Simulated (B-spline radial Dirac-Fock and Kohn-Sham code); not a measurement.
# Radiative decay of the M3 hole in Pa⁴⁺

System: the Pa⁴⁺ ion, configuration [Rn] 5f1.

These are calculated numbers from a radial finite-basis atomic code; the model is independent-particle radiative and Coulomb Auger rates from relativistic LDA hole-state orbitals, with Dirac-Fock energies.

```
 line  multipole  energy (eV)  width (meV)  share (%)
M3-M4         E1        570.3        0.158      0.121
M3-M5         E1        737.5         3.27       2.50
M3-N1         E1       2789.0         19.8       15.2
M3-N2         E2       2951.6       0.0663     0.0507
M3-N3         E2       3168.8       0.0558     0.0427
M3-N4         E1       3429.2         9.62       7.36
M3-N5         E1       3469.3         72.5       55.4
M3-N6         E2       3813.3        0.170      0.130
M3-N7         E2       3823.3         1.01      0.771
M3-O1         E1       3868.6         5.01       3.83
M3-O4         E1       4081.8         2.06       1.57
M3-O5         E1       4089.3         15.9       12.1
M3-P1         E1       4136.8         1.10      0.842
```

The listed lines hold 100.0 % of the radiative rate. The radiative width is 0.131 eV in the length form and 0.130 eV in the velocity form; the two differ because the transition energies are not eigenvalue differences of the potential that gave the orbitals.
